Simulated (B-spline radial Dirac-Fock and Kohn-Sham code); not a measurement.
**Db 5d5/2: cross section and angular parameters**

System: the free dubnium atom in the configuration [Rn] 5f14 6d3 7s2 (predicted ground configuration); threshold 182.7 eV (orbital energy of the model). Level of theory: Dirac-Hartree-Slater photoionisation with a Latter tail; cross sections with all multipoles, angular parameters from the dipole term and its interference with E2; a radial finite-basis atomic code.

For linearly polarised light dσ/dΩ = σ/(4π) [1 + β P₂(cos θ) + (δ + γ cos²θ) sin θ cos φ], with θ from the polarisation vector and φ the angle between the beam and the projection of the electron momentum on the plane normal to the polarisation.

```
hν (eV)  σ (kb)       β       γ       δ
    277     262   1.063  -0.791   0.136
    288     232   0.791  -0.537   0.111
    377     161  -0.701   0.369  -0.096
    526     168  -0.265  -0.090   0.076
    546     168  -0.181  -0.068   0.082
    892     135   0.682   0.277   0.052
   1020     119   0.839   0.292   0.036
   1140     106   0.948   0.278   0.025
   1190     101   0.986   0.267   0.021
 1253.6    94.5   1.029   0.251   0.017
 1486.9    75.2   1.150   0.179   0.006
 2984.4    22.9   1.407  -0.043   0.008
   3180    20.2   1.416  -0.039   0.010
   4000    12.5   1.433   0.024   0.021
   4070       ?       ?       ?       ?
 5414.7    6.29   1.426   0.219   0.040
   7230    3.08   1.390   0.517   0.064
  11700   0.833   1.281   1.184   0.125
  12000   0.774   1.274   1.224   0.129
  15000   0.401   1.206   1.585   0.171
```

Question: Give the values at 4070 eV.

Answer: σ = 12.0 kb, β = 1.434, γ = 0.031, δ = 0.022.

Values without a named source are computed, but for edge energies of neutral atoms, which are taken from tables.
